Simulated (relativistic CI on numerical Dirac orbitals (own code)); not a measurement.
Method of calculation: Dirac-Coulomb-Breit CI, KLI orbitals optimised for each configuration, a model potential for QED, unscaled Slater integrals (own radial code, finite nucleus).

The strongest absorption lines from the ground level of an ion, among the configurations computed and to levels below about 2660 eV (vacuum wavelength in nm, gf): 0.88852 (1.6), 0.88924 (4.1), 0.89253 (4.1), 0.91690 (0.14), 0.95709 (1.7), 0.95820 (0.47), 0.98000 (0.58), 2.4431 (1.3).

Task: Which ion is it?
A. Fm67+
B. Bh74+
C. Fl81+
D. Fl83+

Result: C. Fl81+ has 33 electrons and the ground level 4s2.4p3 2P°_3/2; the strongest line goes to 4s2.4p2.4d 2D_5/2. The pattern of lines fixes the number of electrons, and along that sequence the line energies rise steadily with the charge (about as its square where n changes within one kind of shell, about linearly where n is kept but much faster in heavy ions where fine structure, which grows about as Z⁴, sets the gap, and irregularly where shells cross), which fixes Z. Configurations outside the model, such as inner-shell arrays, can give stronger lines. At this charge energies of transitions that change n are usually good to better than 1 %, and those within a shell (Δn = 0) to a few per cent.

LS names give the leading component of a level, which can be under half, so a name can repeat, a term be missing and a line seem to break the LS rules.

The run behind this took 1.7 s (wall time) on one thread (processor not recorded).
